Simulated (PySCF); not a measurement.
PySCF input:

```python
from pyscf import gto, scf, dft

mol = gto.M(
    atom='''
    Sn   -0.00000000   -0.00000000   -0.03464737
    H     0.00000000    0.00000000    1.73236848
    ''',
    basis='def2-tzvpd',
    ecp='def2-tzvp',
    charge=2,
    spin=1,
    symmetry='C2v',
    verbose=4,
)

mf = dft.UKS(mol, xc='m062x').density_fit(auxbasis='def2-universal-jkfit')
mf.grids.level = 4
mf.conv_tol = 1e-9
mf.max_cycle = 100
mf.max_memory = 1500
mf.kernel()
if not mf.converged:
    mf = mf.newton()
    mf.kernel(mf.make_rdm1())
mf.analyze()
```

Task: What final total energy does it print?

Result: -213.91941 Eh (M06-2X/def2-TZVPD).

This state (charge 2, doublet) is run at the relaxed geometry of the species with charge 1 and multiplicity 1.
